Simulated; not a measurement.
A set of 12 reactions (ligand exchange), with CCSD(T)/CBS values in kJ/mol:

```json
{"reaction": "`CBC(Cl)=C=S` + H₂S → `CBS` + `S=C=CCl`", "ΔE": "-24.0"}
{"reaction": "`[SiH3]O[Si]1(Cl)CO1` + `[OH][Ga]([Br])[Br]` → `[SiH3][O][Ga]([Br])[Br]` + `O[Si]1(Cl)CO1`", "ΔE": "4.2"}
{"reaction": "`OC(F)BCl` + `C[SeH]` → `C[Se]BCl` + `OCF`", "ΔE": "-101.3"}
{"reaction": "`[GeH3][SeH]` + `[SH][GeH3]` → `[GeH3][S][GeH3]` + H₂Se", "ΔE": "4.0"}
{"reaction": "`O[SiH2][Al]([OH])[OH]` + `C[SiH](O)F` → `C[SiH](F)O[SiH2]O` + `[OH][AlH][OH]`", "ΔE": "-138.5"}
{"reaction": "`C[BH][Ga]([CH3])[F]` + CH₃SH → `C[S][Ga]([CH3])[F]` + `BC`", "ΔE": "-100.0"}
{"reaction": "`[SiH3]OC([SiH3])S` + `C[SiH](O)O` → `C[SiH](O)O[SiH3]` + `[SiH3]OCS`", "ΔE": "-108.9"}
{"reaction": "`C[AsH]C[SiH3]` + `[OH][Ge][Cl]` → `[SiH3][O][Ge][Cl]` + `C[AsH]C`", "ΔE": "-95.4"}
{"reaction": "`[CH3][AlH][NH][AlH2]` + `CBN` → `CB[NH][AlH][CH3]` + `[NH2][AlH2]`", "ΔE": "19.1"}
{"reaction": "`O[SiH2]O[SiH](F)F` + `CN[SiH3]` → `CN([SiH3])[SiH2]O` + `O[SiH](F)F`", "ΔE": "52.5"}
{"reaction": "`N[C](=O)[GeH2][Cl]` + H₂S → `[SH][GeH2][Cl]` + `NC=O`", "ΔE": "-57.5"}
{"reaction": "`[SiH3][SiH2][O][SnH3]` + `OBO` → `OBO[SiH2][SiH3]` + `[OH][SnH3]`", "ΔE": "21.0"}
```

Gas-phase electronic energies from the program, PBE0-D4/def2-TZVP geometries. CCSD(T)/CBS adds triple-zeta CCSD(T) − MP2 to the extrapolated MP2 energy (def2 sets, frozen cores). This one scheme is used for every species. DFT in def2-TZVPP. Elements past krypton have def2 core potentials. For As, Br, Ga, Ge, Se, Sn outer-core shells are correlated without core-valence functions, which leaves a few kJ/mol of doubt a bond. Scalar relativity is left out up to krypton. One conformer a species, not always the lowest.

**Question.** Give the mean, mean absolute and largest difference (level minus CCSD(T)/CBS, kJ/mol) for: PBE-D4, r2SCAN-D4, PBE0-D4, ωB97X-V, ωB97M-V, B2PLYP, PBE, PBE0, MP2/def2-TZVPP, CCSD/def2-TZVPP, CCSD(T)/def2-TZVPP, MP2/def2-QZVPP, HF/CBS(def2), CCSD/CBS(def2). (An estimate is asked.)

**Answer.** Computed: 
```json
{"level": "PBE-D4", "mean": "5.5", "mean absolute": "7.4", "largest": "28.0"}
{"level": "r2SCAN-D4", "mean": "1.2", "mean absolute": "1.9", "largest": "4.7"}
{"level": "PBE0-D4", "mean": "2.8", "mean absolute": "4.2", "largest": "17.8"}
{"level": "ωB97X-V", "mean": "1.0", "mean absolute": "2.1", "largest": "9.3"}
{"level": "ωB97M-V", "mean": "0.7", "mean absolute": "2.0", "largest": "8.7"}
{"level": "B2PLYP", "mean": "-0.1", "mean absolute": "2.8", "largest": "-6.9"}
{"level": "PBE", "mean": "5.8", "mean absolute": "7.3", "largest": "31.2"}
{"level": "PBE0", "mean": "3.1", "mean absolute": "4.9", "largest": "20.6"}
{"level": "MP2/def2-TZVPP", "mean": "-2.2", "mean absolute": "3.4", "largest": "-8.4"}
{"level": "CCSD/def2-TZVPP", "mean": "-0.6", "mean absolute": "2.7", "largest": "-6.7"}
{"level": "CCSD(T)/def2-TZVPP", "mean": "-0.1", "mean absolute": "0.9", "largest": "-2.1"}
{"level": "MP2/def2-QZVPP", "mean": "-2.3", "mean absolute": "3.4", "largest": "-8.8"}
{"level": "HF/CBS(def2)", "mean": "-5.6", "mean absolute": "14.7", "largest": "-39.1"}
{"level": "CCSD/CBS(def2)", "mean": "-0.5", "mean absolute": "2.4", "largest": "-5.9"}
```

The largest T1 diagnostic in the set is 0.016, for `NC=O` (customary mark 0.02).

CCSD(T)/CBS is a level of theory with its own doubt, and the functionals carry their triple-zeta basis error, so these figures describe this set and don't rank the functionals.

Wall-clock times of runs on species here (3 to 14 atoms): PBE-D4/def2-TZVPP single point (47 runs), 0.2 to 7 s each on 2 to 4 threads, plus one NVIDIA H100 GPU for 3 of the runs; r2SCAN-D4/def2-TZVPP single point (47 runs), 0.45 to 13 s each on 2 to 4 threads, plus one NVIDIA H100 GPU for 3 of the runs; wB97X-V/def2-TZVPP single point (47 runs), 0.45 to 25 s each on 2 to 4 threads, plus one NVIDIA H100 GPU for 3 of the runs; CCSD(T)/def2-QZVPP single point (9 runs), 6.5 s to 1.9 min each on 2 to 4 threads, plus one NVIDIA H100 GPU for 3 of the runs; PBE0-D4/def2-TZVP relaxation (47 runs), 0.6 s to 1.9 min each on 2 to 4 threads, plus one NVIDIA H100 GPU for 4 of the runs; PBE0-D4/def2-TZVP vibrational analysis (35 runs), 2.9 s to 3.7 min each on 2 to 4 threads, plus one NVIDIA H100 GPU for one of the runs. They ran on various AMD EPYC, Arm Neoverse and Intel Xeon processors (where recorded). Some hosts and some GPUs were shared, so the times are rough. The program was a development build.
